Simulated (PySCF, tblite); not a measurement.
Isomers of C7H12N2. Level: GFN2-xTB in tblite, geometry and Hessian alike; calculated harmonic values, unscaled, isolated species. Errors from tens to a few hundred cm⁻¹ against measured bands are possible. One conformer each.

Electronic energies: PBE0/pcSseg-1 single points on the GFN2-xTB geometries (PySCF, gas phase).

```json
{"SMILES": "CC(C)c1cn(C)cn1", "electronic energy, lowest = 0 (kcal/mol)": "0.0"}
{"SMILES": "[H]/N=C\\[C@]1(CN)CC12CC2", "electronic energy, lowest = 0 (kcal/mol)": "58.0"}
{"SMILES": "C=C[C@H]1C=NN(CC)C1", "electronic energy, lowest = 0 (kcal/mol)": "47.3"}
```

Question: How do GFN2-xTB zero-point energies change the relative energies?

Answer: 
| SMILES | ZPE (kcal/mol) | of it from modes above 1550 cm⁻¹ | electronic (kcal/mol) | with ZPE, lowest = 0 (kcal/mol) | lowest mode (cm⁻¹) | rings |
| --- | --- | --- | --- | --- | --- | --- |
| CC(C)c1cn(C)cn1 | 112.8 | 54.4 | 0.0 | 0.0 | 18 | 1 |
| C=C[C@H]1C=NN(CC)C1 | 111.9 | 56.7 | 47.3 | 46.4 | 53 | 1 |
| [H]/N=C\[C@]1(CN)CC12CC2 | 112.3 | 60.4 | 58.0 | 57.5 | 81 | 2 |

The zero-point energies span 0.9 kcal/mol, from `C=C[C@H]1C=NN(CC)C1` to `CC(C)c1cn(C)cn1`. The order is unchanged.

Question: And how do the electronic energies of GFN2-xTB itself compare?

Answer: `CC(C)c1cn(C)cn1` 0.0; `C=C[C@H]1C=NN(CC)C1` 46.1; `[H]/N=C\[C@]1(CN)CC12CC2` 72.4 kcal/mol, lowest = 0. Against the energies above, taken from the same isomer `CC(C)c1cn(C)cn1`, the largest difference is 14.4 kcal/mol.

Wall time of the runs with 21 atoms in the input, where recorded: PBE0/pcSseg-1 NMR shielding in PySCF (3 runs), 33 s to 2.5 min each. They ran on one thread of Arm Neoverse V1 or Intel Xeon at 2.5 GHz (where recorded). Each time covers all that its run computed. Some hosts were shared with other jobs.
